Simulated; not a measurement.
Consider the formal exchange of groups at a C–C bond: `CC(=O)C(C)C` + `N[SiH2][SiH2]N` → `C[SiH](N)[SiH2]N` + `CC(C)C=O`.

Computed with an electronic-structure code on PBE0-D4/def2-TZVP structures; ΔE is electronic, products minus reactants. CCSD(T)/CBS adds triple-zeta CCSD(T) − MP2 to the extrapolated MP2 energy (def2 sets, frozen cores). Functionals use def2-TZVPP. B3LYP here is the variant with VWN-RPA as its local correlation; programs differ in this. Each species was taken in one conformer, which may not be the lowest.

```json
{"level": "PBE-D4", "ΔE (kcal/mol)": "-5.2", "difference from CCSD(T)/CBS": "-0.3"}
{"level": "PBE0-D4", "ΔE (kcal/mol)": "-5.0", "difference from CCSD(T)/CBS": "-0.1"}
{"level": "ωB97X-V", "ΔE (kcal/mol)": "-4.3", "difference from CCSD(T)/CBS": "0.6"}
{"level": "B2PLYP", "ΔE (kcal/mol)": "-5.1", "difference from CCSD(T)/CBS": "-0.2"}
{"level": "PBE", "ΔE (kcal/mol)": "-5.3", "difference from CCSD(T)/CBS": "-0.4"}
{"level": "r2SCAN", "ΔE (kcal/mol)": "-5.1", "difference from CCSD(T)/CBS": "-0.2"}
{"level": "PBE0", "ΔE (kcal/mol)": "-5.1", "difference from CCSD(T)/CBS": "-0.2"}
{"level": "B3LYP", "ΔE (kcal/mol)": "-5.2", "difference from CCSD(T)/CBS": "-0.3"}
{"level": "HF/def2-TZVPP", "ΔE (kcal/mol)": "-4.2", "difference from CCSD(T)/CBS": "0.7"}
{"level": "MP2/def2-TZVPP", "ΔE (kcal/mol)": "-5.1", "difference from CCSD(T)/CBS": "-0.2"}
{"level": "CCSD/def2-TZVPP", "ΔE (kcal/mol)": "-4.8", "difference from CCSD(T)/CBS": "0.1"}
{"level": "HF/def2-QZVPP", "ΔE (kcal/mol)": "-4.1", "difference from CCSD(T)/CBS": "0.8"}
{"level": "MP2/def2-QZVPP", "ΔE (kcal/mol)": "-5.1", "difference from CCSD(T)/CBS": "-0.2"}
{"level": "SCS-MP2/def2-QZVPP", "ΔE (kcal/mol)": "-4.9", "difference from CCSD(T)/CBS": "0.0"}
{"level": "HF/CBS(def2)", "ΔE (kcal/mol)": "-4.1", "difference from CCSD(T)/CBS": "0.8"}
{"level": "MP2/CBS(def2)", "ΔE (kcal/mol)": "-5.2", "difference from CCSD(T)/CBS": "-0.3"}
{"level": "CCSD(T)/CBS", "ΔE (kcal/mol)": "-4.9", "difference from CCSD(T)/CBS": "0"}
```

Largest T1 diagnostic among the species: 0.012.

CCSD(T)/CBS has its own doubt, a few kJ/mol and more with outer-core shells, so smaller differences from it don't rank the levels.

Wall times of runs on species here (12 to 16 atoms): PBE0-D4/def2-TZVPP single point (4 runs), 1.6 to 4.1 s each on 2 to 4 threads, plus one NVIDIA H100 GPU for 2 of the runs; wB97X-V/def2-TZVPP single point (4 runs), 3.5 to 7 s each on 2 to 4 threads, plus one NVIDIA H100 GPU for 2 of the runs; CCSD(T)/def2-TZVPP single point (4 runs), 4.1 s to 1.7 min each on 2 to 4 threads, plus one NVIDIA H100 GPU for 2 of the runs; PBE0-D4/def2-TZVP vibrational analysis (2 runs), 68 s to 2.2 min each on 4 threads. They ran on various AMD EPYC and Intel Xeon processors. The hosts and some GPUs were shared, and the program was a development build.
